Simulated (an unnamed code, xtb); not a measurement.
One start, two levels: C2H10Ge2 (intended: SMILES [GeH3][CH2][CH2][GeH3]), bond C3-Ge4 stretched by 0.5 A.

```xyz
14

Ge     0.0021     1.3411    -2.0640
C     -0.4627     0.0528    -0.6777
C      0.5309     0.1361     0.4744
Ge    -0.0531    -1.4828     2.2165
H     -1.0203     1.2392    -3.2243
H      1.4247     1.0327    -2.5961
H     -0.0294     2.7714    -1.4677
H     -1.4876     0.2770    -0.3132
H     -0.4482    -0.9659    -1.1198
H      1.5557    -0.0882     0.1099
H      0.5163     1.1548     0.9166
H     -1.4758    -1.1742     2.7486
H      0.9692    -1.3809     3.3768
H     -0.0218    -2.9131     1.6201
```
Charge 0, spin multiplicity 1.

With GFN2-xTB as run in xtb 6.7.1 the first stationary point (minimum) lies 24.1 kcal/mol below the start; the intended bonds are there; point group C2h.

Question: What does PBE0/def2-TZVP, restricted as run in the unnamed code give from the same start?

Answer: The same connectivity: the first stationary point (minimum) lies 23.9 kcal/mol below the start; the intended bonds are there; point group C2h.
Bond lengths (Å): Ge1–C2 1.966, Ge1–H5 1.540, Ge1–H6 1.541, Ge1–H7 1.541, C2–C3 1.525, C2–H8 1.094, C2–H9 1.094, C3–Ge4 1.966, C3–H10 1.094, C3–H11 1.094, Ge4–H12 1.541, Ge4–H13 1.540, Ge4–H14 1.541; angles (°): C2–Ge1–H5 111.2, C2–Ge1–H6 109.8, C2–Ge1–H7 109.8, H5–Ge1–H6 108.9, H5–Ge1–H7 108.9, H6–Ge1–H7 108.4, Ge1–C2–C3 113.0, Ge1–C2–H8 107.5, Ge1–C2–H9 107.5, C3–C2–H8 111.0, C3–C2–H9 111.0, H8–C2–H9 106.4, C2–C3–Ge4 113.0, C2–C3–H10 111.0 (the first ones only). PBE0: Another start of this set ends 13.6 kcal/mol lower at this level (C[CH2][GeH2][GeH3]; Cs). Bonds are judged by distance (1.2 times the sum of covalent radii, 1.32 for bridging hydrogen, 1.5 where pieces are held stiffly; atoms across a flat four-ring of two O, N, S or halogen bridges, and doubly bridged s-block atoms, are not joined).
